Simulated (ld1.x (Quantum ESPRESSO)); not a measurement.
PBEsol RRKJ dataset for Hg, scalar-relativistic all-electron reference.

| Quantity | Value |
| --- | --- |
| Element | Hg |
| Generator | ld1.x (Quantum ESPRESSO) 7.5 |
| Type | norm-conserving RRKJ (Kleinman–Bylander form) |
| Functional | PBEsol |
| Relativity | scalar-relativistic |
| Frozen core | [Kr] 4d10 4f14 |
| Valence charge | 20 |
| Reference configuration | 5s2 5p6 5d10 6s1 6p1 |
| Partial waves | 5s (bound): rc 1.00 bohr; 5p (bound): rc 1.30 bohr; 5d (bound): rc 1.20 bohr; 5f channel at 0.3 Ry: rc 1.40 bohr |
| Local potential | all-electron potential smoothed inside 1.40 bohr (lloc = -1) |
| Core correction | a·sin(br)/r model core inside 0.85 bohr |
| rho0 | 0.01 |

Occupied shells without a wave of their own: 6p, 6s. They enter only through the test configuration that unscreens the potential, and ld1.x also counts them in the model core charge.

All-electron outer shells of the reference configuration (PBEsol, scalar-relativistic, ld1.x):

```tsv
shell	level (eV)	outermost node (bohr)	outermost maximum (bohr)
4d	-350.82	0.20	0.40
5s	-120.50	0.47	0.82
4f	-98.19	–	0.37
5p	-68.80	0.51	0.93
5d	-12.04	0.55	1.17
6s	-8.44	1.08	2.16
6p	-2.07	1.27	3.10
```

**Question.** Is a potential produced?

**Answer.** No. ld1.x (Quantum ESPRESSO) 7.5 stopped with "run_pseudo: Errors in PS-KS equation": the pseudo-atom solver did not find the valence states with the expected number of nodes, which is the usual sign of a ghost state. Before that it printed "Warning: n=2, l=0 expected 1 nodes, found 2".

Timing: the calculation behind this lasted 1.1 s of wall time on one thread (processor not recorded).
